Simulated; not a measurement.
Program: an electronic-structure code.

input.yaml

```yaml
crystal:
  lattice:
    - [0.0, 5.43, 5.43]
    - [5.43, 0.0, 5.43]
    - [5.43, 5.43, 0.0]
  atoms:
    - { symbol: Si, position: [-0.02537947, -0.02635947, 0.07771387] }
    - { symbol: Si, position: [0.13185327, 0.13105321, 0.12991523] }
    - { symbol: Si, position: [0.01765606, 0.01703514, 0.50414802] }
    - { symbol: Si, position: [0.10152053, 0.10125969, 0.69585335] }
    - { symbol: Si, position: [0.00622763, 0.50229684, -0.01120348] }
    - { symbol: Si, position: [0.13192269, 0.60679174, 0.1298388] }
    - { symbol: Si, position: [0.01761957, 0.46106725, 0.50404208] }
    - { symbol: Si, position: [0.1364136, 0.62333799, 0.61665008] }
    - { symbol: Si, position: [0.50308885, 0.00522321, -0.01081864] }
    - { symbol: Si, position: [0.60777507, 0.13092982, 0.13004163] }
    - { symbol: Si, position: [0.46130568, 0.0170429, 0.50433455] }
    - { symbol: Si, position: [0.62382929, 0.13569645, 0.61703716] }
    - { symbol: Si, position: [0.5031505, 0.50218684, -0.01096845] }
    - { symbol: Si, position: [0.63497894, 0.63396893, 0.09667407] }
    - { symbol: Si, position: [0.51054217, 0.50980494, 0.46954221] }
    - { symbol: Si, position: [0.62388675, 0.62323356, 0.61688525] }
    - { symbol: Si, position: [0.83591166, 0.83551917, 0.49289785] }
basis:
  ecutwfc: 420.0
kpoints:
  mp_grid: { grid: [2, 2, 2] }
hamiltonian:
  xc: pbesol
scf:
  occupations: { method: fermi_dirac, width: 0.05 }
  lower_state_search: "off"
  max_iter: 56
neb:
  images: 7
  f_tol: 0.05
  initial_path: idpp
  max_iterations: 8
  final_atoms:
    - { symbol: Si, position_ang: [0.01693588, 0.01646509, -0.03807535] }
    - { symbol: Si, position_ang: [0.13114784, 0.13110232, 0.10731356] }
    - { symbol: Si, position_ang: [-0.02536355, -0.025362, 0.47442047] }
    - { symbol: Si, position_ang: [0.10184801, 0.10145641, 0.6019916] }
    - { symbol: Si, position_ang: [0.00461921, 0.50253623, 0.00286013] }
    - { symbol: Si, position_ang: [0.13508598, 0.62308266, 0.12428431] }
    - { symbol: Si, position_ang: [0.01672844, 0.46138141, 0.51762219] }
    - { symbol: Si, position_ang: [0.13122422, 0.60754119, 0.63125749] }
    - { symbol: Si, position_ang: [0.50271179, 0.00443844, 0.0028595] }
    - { symbol: Si, position_ang: [0.62357176, 0.13466398, 0.12419398] }
    - { symbol: Si, position_ang: [0.46177342, 0.01623102, 0.51760298] }
    - { symbol: Si, position_ang: [0.60753241, 0.13112988, 0.63121111] }
    - { symbol: Si, position_ang: [0.50910249, 0.50870541, 0.00972029] }
    - { symbol: Si, position_ang: [0.6333087, 0.63312473, 0.13353309] }
    - { symbol: Si, position_ang: [0.50271472, 0.50253629, 0.50484126] }
    - { symbol: Si, position_ang: [0.62366276, 0.62307983, 0.63579162] }
    - { symbol: Si, position_ang: [0.83638409, 0.83607036, 0.33673709] }
  order_check: true
```

Run as:

```bash
$ dft run input.yaml --threads 1 --pin off --max-ram 3072MiB --backend cpu --events-out ev --progress --plain --runs-dir out
```

Question: Does this input run?

Answer: The input was rejected before any iteration.

```
Error: 17 input errors — fix all and re-run
  1. invalid value for `neb.final_atoms`: atom 0 takes position alone, and under basis.gaussian position_ang alone
  2. invalid value for `neb.final_atoms`: atom 1 takes position alone, and under basis.gaussian position_ang alone
  3. invalid value for `neb.final_atoms`: atom 2 takes position alone, and under basis.gaussian position_ang alone
  4. invalid value for `neb.final_atoms`: atom 3 takes position alone, and under basis.gaussian position_ang alone
  5. invalid value for `neb.final_atoms`: atom 4 takes position alone, and under basis.gaussian position_ang alone
  6. invalid value for `neb.final_atoms`: atom 5 takes position alone, and under basis.gaussian position_ang alone
  7. invalid value for `neb.final_atoms`: atom 6 takes position alone, and under basis.gaussian position_ang alone
[...]
 15. invalid value for `neb.final_atoms`: atom 14 takes position alone, and under basis.gaussian position_ang alone
 16. invalid value for `neb.final_atoms`: atom 15 takes position alone, and under basis.gaussian position_ang alone
 17. invalid value for `neb.final_atoms`: atom 16 takes position alone, and under basis.gaussian position_ang alone
```

Cost: the PBEsol path search behind this (17 atoms in its input) lasted 0.02 s of wall time on one thread of Intel Xeon 6975P-C (Granite Rapids). The host was shared, and the program was a development build.
